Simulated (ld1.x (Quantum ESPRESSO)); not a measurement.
## What one change does to a pseudopotential (Np, TM semilocal)

ld1.x (Quantum ESPRESSO) 7.5 input, shortened:

```
&input
   title='Np', zed=93., rel=1, dft='PZ', iswitch=3,
   config='[Rn] 5f4 6d1 7s2 7p0'
 /
 &inputp
   pseudotype=1, tm=.true., lloc=3,
   nlcc=.false.
 /
4
7S  1  0   2.00   0.00  3.35  3.35  0.0
7P  2  1   0.00   0.00  3.30  3.30  0.0
6D  3  2   1.00   0.00  2.95  2.95  0.0
5F  4  3   4.00   0.00  1.70  1.70  0.0
 &test
   configts(1)='5f4 6d1 7s2 7p0'
 /
```

All-electron outer shells of the reference configuration (LDA (PZ), scalar-relativistic, ld1.x):

| shell | level (eV) | outermost node (bohr) | outermost maximum (bohr) |
| --- | --- | --- | --- |
| 6s | -50.18 | 0.76 | 1.31 |
| 6p | -24.13 | 0.87 | 1.58 |
| 7s | -4.48 | 1.71 | 3.38 |
| 5f | -4.41 | 0.43 | 1.02 |
| 6d | -2.42 | 1.05 | 2.38 |
| 7p | -1.21 | 2.17 | 4.92 |

Change: core correction a·sin(br)/r model core inside 1.66 bohr.

Cutoffs: the cutoffs (Ry, on a coarse ladder) from which the occupation-weighted sum of valence levels, in a spherical-Bessel basis at the reference potential, stays within 10 and 1 mRy of its value at 400 Ry; they do not see the model core or the augmentation charge, which bear on the density cutoff. Errors are all-electron minus pseudo energies relative to the spin-unpolarised reference configuration.

Question: How do hardness, ghosts and transferability respond?

Answer: The potential gets neither clearly harder nor softer (90 Ry and 110 Ry → 90 Ry and 110 Ry); of the 9 tests that both files solve, the error grows in 2 and shrinks in 6 by more than 15 % and 0.3 meV (median size 99.1 → 60.5 meV); neither file shows a bound ghost at the reference potential, the only one tested. A semilocal file is local in each channel, so a ghost entry of none says nothing of the separable form that plane-wave codes build from it. A model core, the more so a compact one, raises the density cutoff, which this test does not measure.

```csv
quantity,base,changed
"cutoff, loose",90 Ry,90 Ry
"cutoff, tight",110 Ry,110 Ry
bound ghosts,none,none
"error for 5f4 6d1 7s1 7p0, meV [ΔE 7.05 eV]",+11,-10
"error for 5f4 6d1 7s0 7p0, meV [ΔE 19.60 eV]",+99,-61
"error for 5f4 6d0 7s0 7p0, meV [ΔE 38.18 eV]",+425,-285
"error for 5f4 6d0 7s2 7p0, meV [ΔE 5.57 eV]",+20,-31
"error for 5f4 6d1 7s0 7p1, meV [ΔE 11.29 eV]",+99,+18
"error for 5f3 6d1 7s2 7p0, meV [ΔE 9.76 eV]",-396,-524
"error for 5f4 6d0 7s2 7p1, meV [ΔE 1.64 eV]",+40,-9.8
"error for 5f4 6d1 7s2 7p0 (spin-polarised), meV [ΔE -2.26 eV]",+5847,+1246
"error for 5f4 6d1 7s1 7p0 (spin-polarised), meV [ΔE 4.20 eV]",+6308,+1246
s: phases at 3.66 bohr within 0.05 rad from the reference energy up to (Ry; the scan ends near 5),1.4,1.4
p: phases at 3.66 bohr within 0.05 rad from the reference energy up to (Ry; the scan ends near 5),0.1,0.1
d: phases at 3.66 bohr within 0.05 rad from the reference energy up to (Ry; the scan ends near 5),1.4,1.4
f: phases at 3.66 bohr within 0.05 rad from the reference energy up to (Ry; the scan ends near 5),3.8,3.8
```

Changed file: These tests converged, but a pseudo level misses the all-electron one widely, so the file describes the atom poorly there or has found another state: 5f4 6d0 7s0 7p0: empty 7p by 2.6 eV.

The phases are scanned on a grid, which can step over a narrow ghost, so a range of agreement may be shorter than given.

Timing: two timed runs behind this took 2.7 s of wall time each, on one thread (processor not recorded).
